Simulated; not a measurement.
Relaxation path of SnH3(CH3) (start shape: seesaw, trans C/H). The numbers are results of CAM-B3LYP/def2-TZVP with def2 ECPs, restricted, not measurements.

```xyz
8

Sn    -0.1046    -0.1812    -0.9854
C     -0.1046    -0.1812     1.1309
H     -1.1321    -0.1812     1.4948
H      0.4092    -1.0710     1.4948
H      0.4092     0.7087     1.4948
H     -0.1046    -0.1812    -2.6589
H      1.5688    -0.1812    -0.9854
H     -0.9413     1.2681    -0.9854
```
Charge 0, spin multiplicity 1.

Energy above the end point at the optimiser's evaluations (trial steps that it rejected included):

```csv
evaluation,kcal/mol
1,47.85
2,26.33
3,16.83
4,9.77
5,4.77
6,1.47
7,0.05
8,0.00
9,0.00
```

Distances along the way (Å):

```csv
evaluation,Sn1–H7,Sn1–H8,Sn1–H6
1,1.67,1.67,1.67
2,1.70,1.70,1.74
4,1.71,1.71,1.75
5,1.71,1.71,1.73
7,1.70,1.70,1.71
9,1.70,1.70,1.70
```

Outcome: the intended bonds are there, in a shape that is tetrahedral; minimum (C3v).
